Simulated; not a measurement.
Values are calculated unless marked as measured or tabulated.
All-electron atom: Db2+ in [Rn] 5f14 6d2 7s1 (the NIST ground configuration).

Level of theory: non-relativistic Kohn-Sham, TPSS, spin-polarised, spherical densities, point nucleus; open shells are filled with parallel spins first (spin-orbit coupling, left out, can overturn this in heavy ions); meta-GGA in the generalised Kohn-Sham scheme; relativity is left out, which matters for an element this heavy (a radial shooting solver on a logarithmic mesh with Libxc functionals).

Energy parts (eV):
part                       energy
total                  -955906.12
kinetic                 955739.63
electron-nucleus      -2266319.84
Hartree                 369370.57
exchange-correlation    -14696.49

Orbitals (lengths in bohr, moments of r in powers of bohr; <r^-3> diverges for s and p1/2):
| orbital | occ. | eigenvalue (eV) | <r^-3> | <1/r> |
|---|---|---|---|---|
| 1s up | 1 | -132264.1 | - | 104.5 |
| 1s down | 1 | -132264.1 | - | 104.5 |
| 2s up | 1 | -23571.53 | - | 24.91 |
| 2s down | 1 | -23571.47 | - | 24.91 |
| 2p up | 3 | -22902.60 | 42500 | 24.96 |
| 2p down | 3 | -22902.55 | 42500 | 24.96 |
| 3s up | 1 | -6214.512 | - | 9.927 |
| 3s down | 1 | -6214.497 | - | 9.927 |
| 3p up | 3 | -5878.374 | 9897 | 9.898 |
| 3p down | 3 | -5878.358 | 9897 | 9.898 |
| 3d up | 5 | -5252.376 | 1828 | 9.864 |
| 3d down | 5 | -5252.341 | 1828 | 9.864 |
| 4s up | 1 | -1691.926 | - | 4.620 |
| 4s down | 1 | -1691.900 | - | 4.620 |
| 4p up | 3 | -1529.280 | 2728 | 4.550 |
| 4p down | 3 | -1529.247 | 2728 | 4.550 |
| 4d up | 5 | -1224.880 | 471.0 | 4.417 |
| 4d down | 5 | -1224.834 | 471.0 | 4.417 |
| 4f up | 7 | -798.0331 | 130.2 | 4.224 |
| 4f down | 7 | -797.9876 | 130.2 | 4.224 |
| 5s up | 1 | -395.0769 | - | 2.227 |
| 5s down | 1 | -394.9978 | - | 2.226 |
| 5p up | 3 | -326.7267 | 719.2 | 2.140 |
| 5p down | 3 | -326.6510 | 719.0 | 2.140 |
| 5d up | 5 | -204.2050 | 108.2 | 1.951 |
| 5d down | 5 | -204.1190 | 108.2 | 1.951 |
| 6s up | 1 | -70.2498 | - | 0.9428 |
| 6s down | 1 | -69.1852 | - | 0.9500 |
| 5f up | 7 | -54.1510 | 19.59 | 1.539 |
| 5f down | 7 | -53.8992 | 19.70 | 1.544 |
| 6p up | 3 | -50.4185 | 111.9 | 0.8450 |
| 6p down | 3 | -49.1141 | 114.9 | 0.8533 |
| 6d up | 2 | -21.5541 | 9.414 | 0.6114 |
| 6d down | 0 | -19.8240 | 9.714 | 0.6170 |
| 7s up | 1 | -17.0681 | - | 0.3812 |

The highest occupied level is 7s up at -17.068 eV. The configuration is held as typed, so some empty levels lie below it. Summed over all electrons, <r^2> = 65.11 bohr^2, which gives a Langevin (diamagnetic) susceptibility term of -51.6 x 10^-6 cm^3/mol. The density falls to 0.001 e/bohr^3 at r = 4.32 bohr. Virial ratio -V/T = 2.00017.

The calculation behind this took 0.25 s (wall time) on one thread (processor not recorded).
